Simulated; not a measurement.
Db IV, configuration [Rn] 5f14 6d2 (the NIST ground configuration).

Calculated with a radial shooting solver on a logarithmic mesh with Libxc functionals: scalar-relativistic Kohn-Sham, BLYP, spin-polarised, spherical densities, finite nucleus; open shells are filled with parallel spins first (spin-orbit coupling, left out, can overturn this in heavy ions); Fermi nuclear charge, rms radius 5.96 fm (estimated from 0.836 A^(1/3) + 0.57 fm).

Energy parts (eV):
total: -1073433.86
kinetic: 1351081.76
electron-nucleus: -2795765.45
Hartree: 387685.54
exchange-correlation: -16435.70

Orbitals (lengths in bohr, moments of r in powers of bohr; r(max) is where P^2 peaks):
orbital  occ.  eigenvalue (eV)      <r>    r(max)
1s down     1        -161667.8  0.01105  0.006214
1s up       1        -161667.8  0.01105  0.006214
2s up       1        -31928.99  0.04635   0.03880
2s down     1        -31928.95  0.04635   0.03880
2p up       3        -25032.71  0.04520   0.03476
2p down     3        -25032.67  0.04520   0.03476
3s up       1        -8411.930   0.1202    0.1112
3s down     1        -8411.920   0.1202    0.1112
3p up       3        -6551.663   0.1279    0.1176
3p down     3        -6551.653   0.1279    0.1176
3d up       5        -5261.031   0.1173   0.09688
3d down     5        -5261.005   0.1173   0.09688
4s up       1        -2325.797   0.2572    0.2463
4s down     1        -2325.763   0.2572    0.2463
4p up       3        -1721.883   0.2835    0.2703
4p down     3        -1721.853   0.2835    0.2703
4d up       5        -1230.043   0.2927    0.2727
4d down     5        -1230.006   0.2927    0.2727
4f up       7        -749.0377   0.2806    0.2315
4f down     7        -749.0042   0.2806    0.2315
5s up       1        -577.8614   0.5153    0.4961
5s down     1        -577.7783   0.5154    0.4961
5p up       3        -380.9999   0.5893    0.5604
5p down     3        -380.9306   0.5893    0.5604
5d up       5        -208.1697   0.6746    0.6208
5d down     5        -208.1027   0.6745    0.6208
6s up       1        -110.9405    1.110     1.022
6s down     1        -110.4760    1.107     1.020
6p up       3         -63.9762    1.402     1.249
6p down     3         -63.0611    1.395     1.244
5f up       7         -50.4765   0.8980    0.7218
5f down     7         -50.2313   0.8933    0.7214
6d up       2         -27.8790    2.066     1.732
6d down     0         -26.6818    2.085     1.726

The highest occupied level is 6d up at -27.879 eV. The density falls to 0.001 e/bohr^3 at r = 3.59 bohr.

The run behind this took 0.19 s of wall time on one thread (processor not recorded).
